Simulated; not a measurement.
AlMe2(CN) (C₃H₆AlN), relaxed as a singlet with RKS PBE0-D4/def2-SVP, starting from the GFN2-xTB geometry. Force threshold 0.02 eV/Å.

Start:

```xyz
11

Al   -0.0346   -0.1157    0.1506
C     0.0004   -1.0632   -1.5925
H     0.9810   -1.0402   -2.0816
H    -0.7131   -0.6664   -2.3235
H    -0.2526   -2.1208   -1.4417
C     0.2141    1.7860    0.6585
H    -0.5663    2.4474    0.2654
H     1.1681    2.2079    0.3221
H     0.1897    1.8824    1.7520
C    -0.3899   -1.3125    1.6962
N    -0.5969   -2.0048    2.5946
```

(1) Estimate the energy that the relaxation releases and the steps that it takes.

(2) Does the start keep its bonding and symmetry?

(3) Predict the relaxed structure.

## Answers

(1) 0.06 eV, in 5 steps; 6.5 s on 4 threads of Arm Neoverse V2 on a shared host. No frequencies were taken in this run, so the end may be a saddle point.

(2) By distances, no bond broke or formed. The bond that changes most is Al1–C2, from 1.98 to 1.94 Å (atoms count from 1). Point group C2 at the start, C2 at the end, both within 0.05 Å.

(3) 
```xyz
11

Al   -0.0497   -0.1743    0.2251
C     0.0047   -1.0003   -1.5336
H     1.0158   -0.9202   -1.9698
H    -0.6739   -0.4866   -2.2358
H    -0.2671   -2.0669   -1.5166
C     0.2082    1.7134    0.6102
H    -0.6051    2.3154    0.1683
H     1.1447    2.0869    0.1619
H     0.2359    1.9325    1.6887
C    -0.4020   -1.3507    1.7481
N    -0.6115   -2.0492    2.6534
```
Bond lengths: 3 × Al–C 1.94 to 1.96 Å; 1 × C–N 1.16 Å; 6 × C–H 1.10 Å.
